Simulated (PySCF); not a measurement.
Someone meant to run PySCF with PBE/STO-3G on C4H12Cl2In2, singlet, geometry from GFN2-xTB (such geometries of metal compounds can be far from the true shape) (all electrons, no relativity).

Here is a job for PySCF.
```python
from pyscf import gto, scf, dft

mol = gto.M(
    atom='''
In    1.890962   -0.004881    0.010054
In   -1.889913    0.004712   -0.009136
Cl    0.004101    1.691396   -0.004087
C     2.476775   -0.008245    2.152260
H     2.945778   -0.957346    2.402569
H     1.573168    0.123747    2.744838
H     3.169306    0.806158    2.352076
C     2.504888   -0.004358   -2.124240
H     3.151695   -0.855016   -2.326504
H     3.031311    0.919056   -2.355580
H     1.603127   -0.075733   -2.729942
Cl   -0.003799   -1.691978   -0.002805
C    -2.497765    0.012194    2.126949
H    -3.208675   -0.788534    2.317135
H    -2.950329    0.969968    2.374702
H    -1.603493   -0.139346    2.728977
C    -2.489530    0.002205   -2.147251
H    -3.014954   -0.921288   -2.380643
H    -1.584527    0.072960   -2.748125
H    -3.135159    0.852796   -2.353631
''',
    basis='sto-3g',
    charge=0,
    spin=0,
    verbose=3,
)

mf = dft.RKS(mol)
mf.xc = 'pe'
mf.kernel()
```

It wrote (shortened):

```
Traceback (most recent call last):
  File "input.py", line 34, in <module>
  File "<string>", line 2, in kernel
  File "site-packages/pyscf/scf/hf.py", line 2089, in scf
  File "site-packages/pyscf/dft/rks.py", line 556, in dump_flags
  File "site-packages/pyscf/dft/rks.py", line 371, in dump_flags
  File "site-packages/pyscf/dft/rks.py", line 403, in do_nlc
  File "site-packages/pyscf/dft/libxc.py", line 364, in is_nlc
  File "site-packages/pyscf/dft/libxc.py", line 1435, in _get_xc
  File "site-packages/pyscf/dft/libxc.py", line 1426, in _get_system_xc
  File "site-packages/pyscf/dft/libxc.py", line 1279, in __init__
  File "site-packages/pyscf/dft/libxc.py", line 686, in parse_xc
  File "site-packages/pyscf/dft/libxc.py", line 637, in parse_token
KeyError: "LibXCFunctional: name 'PE' not found."
```

Q: Find the mistake and give the fix.

A: The functional is misspelt as pe. The run stops with an error: `KeyError: "LibXCFunctional: name 'PE' not found."`. Mend: type pbe.
```diff
 mf = dft.RKS(mol)
-mf.xc = 'pe'
+mf.xc = 'pbe'
 mf.kernel()
```
The mended run converges to -12436.27435 Eh.
